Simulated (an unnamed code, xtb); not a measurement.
One start relaxed at several levels (xtb for GFN2-xTB, else the unnamed code in def2-TZVP; the unnamed code runs restricted): GeCl3(OH), start shape: square pyramidal with the centre at the apex.

```xyz
6

Ge     0.2058     0.1445     0.6510
O     -0.1170     0.8497    -0.9830
H      0.0365     1.8048    -1.0549
Cl    -1.9341    -0.1161     0.5344
Cl     0.0271    -1.8926     1.3432
Cl     1.7818    -0.7903    -0.4905
```
Charge 0, spin multiplicity 1.

The start has about Cs symmetry, which a relaxation tends to keep; saddle points are then followed down their imaginary modes, and whether a run stops on one can hang on numerical noise. Bonds are judged by distance (1.2 times the sum of covalent radii, 1.32 for bridging hydrogen, 1.5 where pieces are held stiffly; atoms across a flat four-ring of two O, N, S or halogen bridges, and doubly bridged s-block atoms, are not joined).

| level | first stationary point | lowering from it (kcal/mol) | final structure | point group | Cl–Ge bonds (Å) | Ge–O bonds (Å) | O–H bonds (Å) | lowest mode (cm⁻¹) | rough cost (core-s, shared machine) |
|---|---|---|---|---|---|---|---|---|---|
| GFN2-xTB | minimum | 0.0 | same bonds, tetrahedral | Cs | 2.089 to 2.121 | 1.745 | 0.957 | 108 | - |
| PBE | minimum | 0.0 | same bonds, tetrahedral | Cs | 2.131 to 2.150 | 1.773 | 0.975 | 88 | 400 |
| PBE0 | first-order saddle, 102i cm⁻¹ | 0.2 | same bonds, tetrahedral | Cs | 2.109 to 2.125 | 1.747 | 0.962 | 88 | 1000 |
